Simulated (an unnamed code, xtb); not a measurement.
One start relaxed at several levels (xtb for GFN2-xTB, else the unnamed code in def2-TZVP; the unnamed code runs restricted): [H9Si4]+ (intended: bonds 9 H–Si, 3 Si–Si), torsions set: Si1-Si2-Si3-Si4 = 0 deg, Si2-Si3-Si4-H11 = 120 deg.

```xyz
13

Si    -1.7636     1.6342    -0.9050
Si    -1.5836    -0.5455    -0.0361
Si     0.5502    -1.3808     0.6308
Si     2.3015     0.1508     0.3240
H     -0.6963     2.2951    -1.6666
H     -2.7734     2.7108    -0.8767
H     -2.5985    -0.4390     1.0368
H     -2.2847    -1.2522    -1.1286
H      0.2770    -1.8455     2.0012
H      0.6113    -2.6302    -0.1502
H      2.9123     0.4115     1.6241
H      3.2704    -0.4832    -0.5778
H      1.7775     1.3744    -0.2758
```
Charge +1, spin multiplicity 1.

Bonds are judged by distance (1.2 times the sum of covalent radii, 1.32 for bridging hydrogen, 1.5 where pieces are held stiffly; atoms across a flat four-ring of two O, N, S or halogen bridges, and doubly bridged s-block atoms, are not joined).

```csv
level,first stationary point,lowering from it (kcal/mol),final structure,point group,Si–Si bonds (Å),Si–H bonds (Å),lowest mode (cm⁻¹),"rough cost (core-s, shared machine)"
GFN2-xTB,not proven a minimum (small imaginary modes left: 14i cm⁻¹),0.0,same bonds,C1,2.339 to 2.393,1.455 to 1.478,14i,-
PBE,minimum,0.0,"formed Si–H (bonds: 10 H–Si, 3 Si–Si)",C2,2.355 to 2.361,1.490 to 1.653,54,500
PBE0,minimum,0.0,"formed Si–H (bonds: 10 H–Si, 3 Si–Si)",C1,2.345 to 2.352,1.480 to 1.641,42,1000
```

GFN2-xTB: Another start of this set ends 1.65 kcal/mol lower at this level (same bonds; that end against this one: another conformation, Si–Si–Si–Si torsions 180° against 50°; C1).
